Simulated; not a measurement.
CH2NO, charge -1, singlet, geometry from GFN2-xTB (a state made from the parent by changing its charge) (a gas-phase anion, which may not be bound at this level); B2GP-PLYP/aug-cc-pVDZ.

The input:
Input:
```yaml
crystal:
  periodic: [false, false, false]
  atoms:
    - {symbol: N, position_ang: [0.89461821, -0.77000683, -0.05385205]}
    - {symbol: C, position_ang: [-0.27414061, -0.22065679, 0.04968248]}
    - {symbol: O, position_ang: [-0.64358705, 0.97086377, 0.00844482]}
    - {symbol: H, position_ang: [1.60645784, -0.03987476, -0.19427966]}
    - {symbol: H, position_ang: [-1.07524524, -1.01304683, 0.20559058]}
basis:
  gaussian:
    orbitals: aug-cc-pVDZ
hamiltonian:
  xc: {name: B2GP-PLYP}
total_charge: -1
```

What the program printed (banner, timings and long lists left out):

```
Functional definition: B2GP-PLYP
855 factors; integrals over basis functions are off by at most 7.4e-4 eV
mean field evaluation 1: about -4595.0853 eV, gradient 2.7e1 eV
mean field evaluation 2: about -4595.0845 eV, gradient 2.7e1 eV
mean field evaluation 4: about -4596.6369 eV, gradient 2.7e0 eV
mean field evaluation 8: about -4596.6573 eV, gradient 2.6e-1 eV
mean field evaluation 16: about -4596.6575 eV, gradient 4.2e-5 eV
mean field -4596.65754030 eV, -168.9240488796 hartree, gradient 3.6e-6 eV, S^2 0.000000; 0 other end points of the search recorded, 0 dependent functions left out
3 core orbitals not correlated
reference -4596.65765057 eV, -168.9240529321 hartree; 9, 9 occupied and 75, 75 virtual orbitals, 855 factors
second order -16.69407749 eV of doubles, -0.00000000 eV of singles
Total energy: -4602.66751847 eV, -169.1449115037 hartree
```
